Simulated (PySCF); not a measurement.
## ZnMe2(dadMe): computed shieldings and shifts

ZnMe2(dadMe), C6H14N2Zn.

Bonds: Zn1-C2, Zn1-C6, Zn1-N10, Zn1-N14, N10-C11, N10-C12, C12-C13, C13-N14, N14-C15. C2 carries H3, H4, H5; C6 carries H7, H8, H9; C11 carries H16, H17, H18; C12 carries H19; C13 carries H20; C15 carries H21, H22, H23.

GIAO calculations in PySCF on the PBE0-D3(BJ)/def2-SVP structure: isolated species, non-relativistic, equivalent atoms averaged; basis pcSseg-1 (pcSseg-2 on Zn).

Q: Give the isotropic shieldings (ppm) with B3LYP, PBE, PBE0.

A: 
```tsv
atoms	environment	B3LYP	PBE	PBE0
Zn1	Zn bonded to 2 C, 2 N	1448	1403	1463
N10/N14	nitrogen bonded to 2 C, Zn	-148.1	-135.9	-139.4
C12/C13	carbon bonded to C, N, H	22.2	26.7	26.9
C11/C15	carbon bonded to N, 3 H	130.3	130.1	136.0
C2/C6	carbon bonded to Zn, 3 H	191.2	185.9	197.6
H19/H20	hydrogen on a carbon bonded to C, N	23.62	23.38	23.44
H16/H17/H18/H21/H22/H23	hydrogen on a carbon bonded to N	27.55	27.29	27.42
H3/H4/H5/H7/H8/H9	hydrogen on a carbon bonded to Zn	32.35	31.85	32.31
HOMO–LUMO gap (eV)	–	2.76	1.45	3.15
```

Q: And the chemical shifts, against references computed in the same way?

A: 
```
                  atoms  nucleus, reference  B3LYP    PBE   PBE0
                N10/N14       $^{15}$N, NH3  411.7  401.0  405.0
                C12/C13       $^{13}$C, TMS  157.1  153.3  157.5
                C11/C15       $^{13}$C, TMS   49.0   50.0   48.5
                  C2/C6       $^{13}$C, TMS  -12.0   -5.9  -13.2
                H19/H20        $^{1}$H, TMS   7.77   7.81   7.83
H16/H17/H18/H21/H22/H23        $^{1}$H, TMS   3.84   3.90   3.84
      H3/H4/H5/H7/H8/H9        $^{1}$H, TMS  -0.96  -0.65  -1.04
```

Q: Which part of the shielding of Zn1 depends on the functional?

A: Diamagnetic: B3LYP 2529, PBE 2530, PBE0 2529 ppm; paramagnetic: B3LYP -1081, PBE -1126, PBE0 -1066 ppm. The diamagnetic part, set mainly by inner electrons, hardly moves; the paramagnetic part goes with low-lying magnetically allowed excitations and carries the spread.

Q: What couplings does PBE/pcJ-1 (pcSseg-1 on Zn) (without the spin–dipole term) give?

A: $^{1}J$(C12,H19) = 154.3, $^{1}J$(C11,H16) = 129.9, $^{1}J$(C2,H3) = 115.8, $^{2}J$(C12,H20) = 16.3, $^{2}J$(H16,H17) = -13.4, $^{2}J$(H3,H4) = -11.2, $^{2}J$(N10,H19) = 2.9, $^{3}J$(C11,H19) = 11.3, $^{3}J$(C12,H16) = 8.6, $^{3}J$(N10,H20) = -3.9 Hz (averaged over equivalent pairs; isotopes $^{13}$C, $^{1}$H, $^{15}$N).

Experimental scales use liquid or dissolved standards, which lie at an offset from isolated NH3 (liquid NH3: subtract about 20 ppm). Unscaled 15N shifts of sp2 nitrogen often come out too high even then, by a few to some tens of ppm.

Wall time of the runs with 23 atoms in the input: B3LYP/pcSseg-1 Zn:pcSseg-2 NMR shielding, 40 s; PBE/pcSseg-1 Zn:pcSseg-2 NMR shielding, 53 s; PBE0/pcSseg-1 Zn:pcSseg-2 NMR shielding, 58 s; PBE/pcJ-1 Zn:pcSseg-1 indirect spin-spin coupling, 64 s. They ran on 2 threads of Intel Xeon at 2.6 GHz. This isn't a like-for-like benchmark. The hosts were shared, so the times are rough.
